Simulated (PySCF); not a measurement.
C₄H₄FO₂ (doublet state).
Numbering: `[O:1]=[CH:2]/[C:3]([F:4])=[CH:5]\[CH:6][OH:7]` (hydrogens: H8 on C2; H9 on C5; H10 on C6; H11 on O7)

Geometry (GFN2-xTB, Å), atoms numbered from 1 in this order:
```
atom  x, y, z in Å
O1     1.420   -1.743   -0.090
C2     1.819   -0.590   -0.022
C3     0.983    0.566    0.038
F4     1.630    1.749    0.110
C5    -0.413    0.627    0.030
C6    -1.225   -0.468   -0.039
O7    -2.552   -0.422   -0.048
H8     2.897   -0.355    0.001
H9    -0.852    1.618    0.084
H10   -0.825   -1.470   -0.094
H11   -2.878    0.490    0.004
```

The hyperfine couplings belong to this conformer and change with its torsions.

Computed, not measured: UKS B3LYP, pcH-1 on C F H O, non-relativistic, mean-field spin-orbit, GIAO (PySCF 2.14.0). The structure is a single GFN2-xTB conformer in the gas phase; no vibrational or solvent corrections. The geometry wasn't refined by DFT: couplings that depend on bond lengths, twists or pyramidal angles can differ widely from those at the functional's own minimum. The SCF solution wasn't tested for stability.

**Question.** The isotropic 17O couplings are -16.3, -11.2 MHz. Assign them to O1; O7.

**Answer.** 
| site | a_iso (MHz) | ρ(0) (bohr⁻³) | position | distance from C3 (Å) | spin population | largest \|T\| (MHz) |
| --- | --- | --- | --- | --- | --- | --- |
| O1 | -16.3 | +0.0269 | 2 bonds from C3 | 2.35 | +0.23 | 74.0 |
| O7 | -11.2 | +0.0185 | 1 bond from C6 | 3.67 | +0.08 | 37.0 |

**Question.** The isotropic 13C couplings are +44.3, -30.5, +27.2, -22.0 MHz. Assign them to C2; C3; C5; C6.

**Answer.** 
| site | a_iso (MHz) | ρ(0) (bohr⁻³) | position | distance from C3 (Å) | spin population | largest \|T\| (MHz) |
| --- | --- | --- | --- | --- | --- | --- |
| C2 | -22.0 | -0.0196 | 1 bond from C3 | 1.43 | 0.00 | 3.7 |
| C3 | +44.3 | +0.0394 | largest spin population | 0.00 | +0.46 | 85.4 |
| C5 | -30.5 | -0.0271 | 1 bond from C6 | 1.40 | -0.13 | 13.4 |
| C6 | +27.2 | +0.0242 | a main spin site | 2.44 | +0.34 | 58.1 |

ρ(0) is the spin density at the nucleus and T the dipolar tensor. Largest spin populations (Mulliken): C3 (+0.46), C6 (+0.34), O1 (+0.23) and C5 (-0.13). Three atoms exceed +0.15. The positive populations add up to 1.16 and the negative ones to -0.16, together 2S = 1. Main spin sites, with 60 % or more of the largest population: C3, C6; positions count bonds from the nearest.

The SMILES `O=C/C(F)=C\[CH]O` draws the unpaired electron on C6, whose computed spin population is only +0.34.

The PySCF run behind this (11 atoms in its input) took 81 s (wall time) on one thread of Intel Xeon at 2.5 GHz, with a peak memory of 0.75 GiB. The host was shared, so the time is rough.
